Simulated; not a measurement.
A set of 12 reactions (ligand exchange), with CCSD(T)/CBS values in kJ/mol:

| reaction | ΔE |
| --- | --- |
| `C[S][Mg][NH2]` + H–F → `C[S][Mg][F]` + NH₃ | -119.0 |
| `[OH][AlH][I]` + `C[SeH]` → `C[Se][AlH][OH]` + HI | 41.3 |
| `OB(O)O` + `O[SiH3]` → `OB(O)O[SiH3]` + H₂O | -7.3 |
| `C[SiH2]OB[SiH3]` + `N[SiH2]S` → `[SiH3]N[SiH2]S` + `BO[SiH2]C` | -82.2 |
| `[OH][SnH]([Cl])[Cl]` + HCl → `[Cl][SnH]([Cl])[Cl]` + H₂O | -60.1 |
| `C[SiH2]OB[SiH3]` + `BO` → `BO[SiH2]C` + `OB[SiH3]` | -0.2 |
| `B[SiH](F)I` + H₂Se → `B[SeH]` + `F[SiH2]I` | -104.4 |
| `F[SiH2][SiH2]Cl` + HI → `Cl[SiH2]I` + `F[SiH3]` | -96.8 |
| `B[CH](Cl)[GeH3]` + `CC=N` → `C/C=[N]\[GeH3]` + `BCCl` | 11.5 |
| `C[SiH2]O[SiH2]N` + `N[SiH](O)Cl` → `N[SiH2]O[SiH](N)Cl` + `C[SiH2]O` | 2.4 |
| `F[SiH](Cl)[SiH2][SiH3]` + `OBS` → `OBS[SiH3]` + `F[SiH]([SiH3])Cl` | -42.6 |
| `[CH3][AlH][Se]C` + `BO` → `B[O][AlH][CH3]` + `C[SeH]` | -17.6 |

Calculated with an electronic-structure code (gas phase, PBE0-D4/def2-TZVP geometries, no zero-point term in ΔE). CCSD(T)/CBS adds triple-zeta CCSD(T) − MP2 to the extrapolated MP2 energy (def2 sets, frozen cores). This one scheme is used for every species. DFT in def2-TZVPP. B3LYP here is the variant with VWN-RPA as its local correlation; programs differ in this. Elements past krypton have def2 core potentials. For Ge, I, Mg, Se, Sn outer-core shells are correlated without core-valence functions, which leaves a few kJ/mol of doubt a bond. Scalar relativity is left out up to krypton. Each species was taken in one conformer, which may not be the lowest. Close contacts that the SMILES don't draw, and that count in the energies: I···B 2.62 Å in `B[SiH](F)I`.

**Question.** Give the mean, mean absolute and largest difference (level minus CCSD(T)/CBS, kJ/mol) for: PBE-D4, PBE0-D4, B3LYP-D4, ωB97X-V, B2PLYP, B3LYP, HF/def2-TZVPP, CCSD/def2-TZVPP, HF/def2-QZVPP, MP2/def2-QZVPP, SCS-MP2/def2-QZVPP, HF/CBS(def2), MP2/CBS(def2), CCSD/CBS(def2). (An estimate is asked.)

**Answer.** Computed: 
```tsv
level	mean	mean absolute	largest
PBE-D4	6.4	7.9	21.5
PBE0-D4	4.0	5.2	13.0
B3LYP-D4	-0.3	3.8	8.6
ωB97X-V	0.4	3.6	8.0
B2PLYP	-1.0	3.8	-9.4
B3LYP	0.0	5.6	-13.1
HF/def2-TZVPP	-7.6	11.1	-32.0
CCSD/def2-TZVPP	0.2	2.9	6.9
HF/def2-QZVPP	-8.5	11.8	-31.9
MP2/def2-QZVPP	-2.5	3.3	-13.0
SCS-MP2/def2-QZVPP	-3.4	4.7	-10.1
HF/CBS(def2)	-8.6	11.9	-31.9
MP2/CBS(def2)	-2.8	3.9	-15.7
CCSD/CBS(def2)	-1.0	1.6	-4.8
```

The largest T1 diagnostic in the set is 0.014, for `OB[SiH3]` (customary mark 0.02).

CCSD(T)/CBS is a level of theory with its own doubt, and the functionals carry their triple-zeta basis error, so these figures describe this set and don't rank the functionals.

Wall-clock times of runs on species here (2 to 14 atoms): PBE-D4/def2-TZVPP single point (42 runs), 0.2 to 7 s each on 2 to 4 threads, plus one NVIDIA H100 GPU for one of the runs; wB97X-V/def2-TZVPP single point (42 runs), 0.4 to 12 s each on 2 to 4 threads, plus one NVIDIA H100 GPU for one of the runs; MP2/def2-QZVPP single point (29 runs), 4.2 to 38 s each on 2 to 4 threads, plus one NVIDIA H100 GPU for one of the runs; PBE0-D4/def2-TZVP vibrational analysis (32 runs), 0.8 s to 2.9 min each on 2 to 4 threads. They ran on various AMD EPYC, Arm Neoverse and Intel Xeon processors (where recorded). Some hosts and some GPUs were shared, so the times are rough. The program was a development build.
